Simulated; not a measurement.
Two members of one family (Same ligands, another metal), computed with an electronic-structure code in the gas phase; def2 core potentials for Au, no spin–orbit coupling. The two geometries come from different levels. Binding counts from free atoms in the multiplicity of their measured ground term, without zero-point energy. Names give formal oxidation states. A dash marks a value that wasn't run or was left out as unsound. The structures are stationary points that may keep the symmetry of their start. Remarks come from the PBE and PBE0 runs and from stability tests at other levels; not every state was tested. HOMO above LUMO (over both spins in singlets and doublets, within one spin in higher multiplets; at PBE or PBE0), or a gap under 0.15 eV within one spin, warns that the state may not be the lowest or that an electron is smeared out.

First: Au(NCMe)(OH) (singlet, charge 0, PBE0-D4/def2-SVP geometry).

```xyz
9

Au   -2.000    0.910    0.475
N    -0.226    0.151    0.123
C     0.812   -0.305   -0.090
C     2.115   -0.875   -0.355
H     2.773   -0.725    0.513
H     2.567   -0.391   -1.234
H     2.022   -1.954   -0.550
O    -3.718    1.698    0.911
H    -4.345    1.492    0.207
```

| level | HOMO (eV) | LUMO (eV) | gap (eV) | vertical IE (eV) | vertical triplet (eV) | binding per atom (eV) |
| --- | --- | --- | --- | --- | --- | --- |
| PBE-D4/def2-SVP | -4.75 | -1.47 | 3.27 | – | – | 4.11 |
| PBE-D4/def2-TZVP | -4.98 | -1.59 | 3.39 | 8.35 | 4.47 | 4.10 |
| PBE-D4/def2-TZVPD | -5.06 | -1.63 | 3.43 | – | – | 4.10 |
| r2SCAN-D4/def2-TZVP | -5.16 | -1.36 | 3.80 | 8.30 | 4.54 | 3.96 |
| PBE0-D4/def2-TZVP | -6.28 | -0.66 | 5.61 | 8.35 | 4.72 | 3.93 |

Metal–donor distances: 1 × N 1.96 Å, 1 × O 1.94 Å. Remarks: gap within one spin near zero at PBE or PBE0 (triplet).

Second: Cu(NCMe)(OH) (singlet, charge 0, r2SCAN-D4/def2-SVP geometry).

```xyz
9

Cu   -1.821    1.106    0.438
N    -0.294    0.234    0.134
C     0.702   -0.341   -0.072
C     1.934   -1.053   -0.328
H     2.674   -0.823    0.455
H     2.353   -0.761   -1.304
H     1.756   -2.140   -0.332
O    -3.293    2.009    0.803
H    -4.011    1.767    0.205
```

Q: Estimate the same table for the second.

A: 
```
              level  HOMO (eV)  LUMO (eV)  gap (eV)  vertical IE (eV)  vertical triplet (eV)  binding per atom (eV)
    PBE-D4/def2-SVP      -3.96      -1.36      2.59                 –                      –                   4.23
   PBE-D4/def2-TZVP      -4.48      -1.63      2.85              7.96                   4.11                   4.17
  PBE-D4/def2-TZVPD      -4.67      -1.74      2.93                 –                      –                   4.19
r2SCAN-D4/def2-TZVP      -4.63      -1.43      3.20              7.85                   4.05                   4.04
  PBE0-D4/def2-TZVP      -5.78      -0.73      5.04              7.86                   4.12                   3.99
```

Metal–donor distances: 1 × N 1.79 Å, 1 × O 1.76 Å. Remarks: gap within one spin near zero at PBE or PBE0 (triplet).

Wall-clock times with 9 atoms in the input: PBE-D4/def2-SVP single point (2 runs), 0.5 to 1.6 s each on 2 to 4 threads; PBE-D4/def2-TZVP single point (6 runs), 1 to 15 s each on 2 to 4 threads; PBE-D4/def2-TZVPD single point (4 runs), 1.3 to 40 s each on 2 to 4 threads; r2SCAN-D4/def2-TZVP single point (6 runs), 1.6 to 34 s each on 2 to 4 threads; PBE0-D4/def2-TZVP single point (6 runs), 1.4 to 26 s each on 2 to 4 threads; r2SCAN-D4/def2-SVP relaxation, 13 s on 4 threads; PBE0-D4/def2-SVP relaxation, 19 s on 2 threads. They ran on Arm Neoverse V1 or Intel Xeon 6975P-C. Launch command of the longest: `dft run in.yaml --threads 2 --pin off --events-out ev --progress --plain --max-ram 4352MiB`. This isn't a like-for-like benchmark. The hosts were shared, so the times are rough. The program was a development build.
